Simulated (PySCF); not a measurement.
An unknown gives this computed stick spectrum. Theory: TDDFT CAM-B3LYP/def2-SVPD, vertical, gas phase, core orbitals frozen in the response (PySCF 2.14.0, density-fitted response routines). Geometries: GFN2-xTB, one conformer each.

| state | E (eV) | λ (nm) | f |
| --- | --- | --- | --- |
| S1 | 7.21 | 171.9 | 0.027 |
| S2 | 7.35 | 168.7 | 0.051 |
| S3 | 7.68 | 161.4 | 0.0062 |
| S4 | 7.81 | 158.8 | 0.039 |
| S5 | 7.92 | 156.5 | 0.017 |
| S6 | 7.97 | 155.5 | 0.014 |
| S7 | 8.09 | 153.3 | 0.0015 |
| S8 | 8.32 | 149.0 | 0.0099 |

Task: Which candidate is it? All have the formula C4H8F2OSi.
A. `F/C=C/C[Si@@H](OC)F`
B. `C[C@@H](F)[Si@@H](C=O)CF`
C. `FCO[C@@H]1[SiH2]C[C@H]1F`

Result: C. Its S1, at 7.21 eV, is the highest among the candidates; the nearest of the others has S1 at 6.77 eV. S1 is HOMO→LUMO (78%). Löwdin shares by element: HOMO carbon 28% or more, oxygen 19%, silicon 14%, fluorine 12% or more (atoms not listed hold the other 28%); LUMO silicon 34%, hydrogen 22% or more, carbon 10% or more (atoms not listed hold the other 34%). At the same level the other candidates give, for their lowest levels:
- `C[C@@H](F)[Si@@H](C=O)CF`: 3.19 eV (f 0.001); 6.29 eV (f 0.034); 6.62 eV (f 0.008); 6.83 eV (f 0.049); 7.03 eV (f 0.031); T1 2.50 eV; HOMO -8.72, LUMO -0.73 eV
- `CO[Si@@H](F)C/C=C/F`: 6.77 eV (f 0.269); 6.98 eV (f 0.009); 7.33 eV (f 0.008); 7.48 eV (f 0.026); 7.76 eV (f 0.041); T1 4.29 eV; HOMO -8.55, LUMO 1.06 eV

Conformer computed: `[F:1][CH2:2][O:3][C@@H:4]1[SiH2:5][CH2:6][C@H:7]1[F:8]`: F1–C2–O3–C4 -83°, C2–O3–C4–Si5 169°.
Triplets come from the Tamm–Dancoff approximation.

Without π bonds the low states are Rydberg-like; a valence basis with one diffuse set may place them up to an eV too high.

Run times: 3 timed runs behind this (TDDFT CAM-B3LYP/def2-SVPD; inputs of 16 atoms) took 67 s to 2.2 min of wall time each, on one thread of Arm Neoverse N1 or Arm Neoverse V2. The hosts were shared with other jobs, which can slow a run.
